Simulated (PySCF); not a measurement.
**Two-component Hartree-Fock for No⁹⁸⁺ (nobelium, charge +98)**

Start: [He] 2s2. Calculated with PySCF 2.14 in an uncontracted even-tempered set (16 s from 27 bohr⁻², ratio 2.6; 14 p from 35 bohr⁻², ratio 2.6; 7 d from 36 bohr⁻², ratio 2.8; 4 f from 670 bohr⁻², ratio 2.8): generalised Hartree-Fock with the X2C-1e Hamiltonian and a Gaussian nucleus; spin-orbit coupling (SO) screened by Boettger's factors.

| spinor shell | electrons | ε, screened SO (eV) | weight of nominal j (screened SO) | rms radius, screened SO (bohr) |
| --- | --- | --- | --- | --- |
| 1s1/2 | 2 | -165109.5 | 1.000 | 0.0128 |
| 2s1/2 | 2 | -42154.3 | 1.000 | 0.0507 |

| quantity | screened SO |
| --- | --- |
| E (hartree) | -15459.64715 |
| M_J | 0 |
| ⟨J²⟩ | 0.000 |
| ⟨L²⟩ | 0.000 |
| ⟨S²⟩ | 0.000 |

Breit and QED terms are absent; they matter most for the inner s and p1/2 levels.

Densities and radii are taken from the X2C orbitals without a picture-change correction, which distorts them close to the nucleus.
